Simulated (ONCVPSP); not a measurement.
# Scattering properties, ONCV potential for chromium

ONCVPSP 4.0.1 input, shortened (lines: element, Z, core and valence counts, functional; n l f; lmax; l rc ep ncon nbas qcut; lloc lpopt rc5 dvloc0; l nproj debl; icmod fcfact rcfact), LDA (Perdew-Zunger), fully relativistic:

```
  Cr 24.00    3    4        3      upf
    1    0    2.00
    2    0    2.00
    2    1    6.00
    3    0    2.00
    3    1    6.00
    3    2    5.00
    4    0    1.00
    3
    0    1.40    0.00    4    8    8.20
    1    0.90    0.00    3    6   10.50
    2    1.55    0.00    4    8    8.80
    3    1.70    0.43    4    8    7.60
    4    5    0.85   -1.00
    0    2    1.30
    1    2    2.80
    2    2    0.50
    3    3    1.30
    0    0.00    0.00
```

Open shells are filled in proportion to 2j + 1.

The phase is arctan(r·R′/R) of the radial function R(r), unwrapped; energies in Ha, scanned from -4 to 5 Ha. A pole is an energy at which the radial function vanishes at the test radius. The pseudo phase is shifted by a multiple of π to meet the all-electron one at the reference energy, and phase errors are pseudo minus all-electron; the curves can meet again beyond the range given. Levels narrower than the energy grid can be missing from the lists of poles.

| channel | radius (bohr) | reference energy (Ha) | poles, all-electron | poles, pseudo | unbroken range about the reference energy with phases within 0.05 rad | phase error 1 Ha above the reference energy (rad) |
| --- | --- | --- | --- | --- | --- | --- |
| s | 1.42 | -0.15 | -2.00 | -2.00 | the whole range | -0.000 |
| p3/2 | 0.91 | -1.65 | 4.59 | 4.59 | the whole range | +0.000 |
| p1/2 | 0.91 | -1.69 | 4.44 | 4.44 | the whole range | +0.000 |
| d5/2 | 1.58 | -0.11 | 0.63 | 0.63 | the whole range | -0.000 |
| d3/2 | 1.58 | -0.12 | 0.62 | 0.62 | the whole range | -0.000 |
| f7/2 | 1.72 | 0.43 | 4.94 | 4.94 | the whole range | +0.000 |
| f5/2 | 1.72 | 0.43 | 4.94 | 4.94 | the whole range | +0.000 |

Phases in the p3/2 channel:

| E (Ha) | all-electron | pseudo |
| --- | --- | --- |
| -3.98 | 0.018 | 0.017 |
| -3.50 | -0.232 | -0.232 |
| -3.02 | -0.474 | -0.474 |
| -2.54 | -0.685 | -0.685 |
| -2.06 | -0.856 | -0.856 |
| -1.58 | -0.991 | -0.991 |
| -1.10 | -1.098 | -1.098 |
| -0.62 | -1.182 | -1.182 |
| -0.14 | -1.250 | -1.250 |
| 0.34 | -1.306 | -1.306 |
| 0.82 | -1.353 | -1.353 |
| 1.30 | -1.393 | -1.393 |
| 1.78 | -1.428 | -1.428 |
| 2.26 | -1.458 | -1.458 |
| 2.74 | -1.485 | -1.486 |
| 3.22 | -1.510 | -1.510 |
| 3.70 | -1.533 | -1.533 |
| 4.18 | -1.554 | -1.554 |
| 4.66 | -1.573 | -1.574 |

Run time: the ONCVPSP run behind this took 8.3 s of wall time on one thread (processor not recorded).
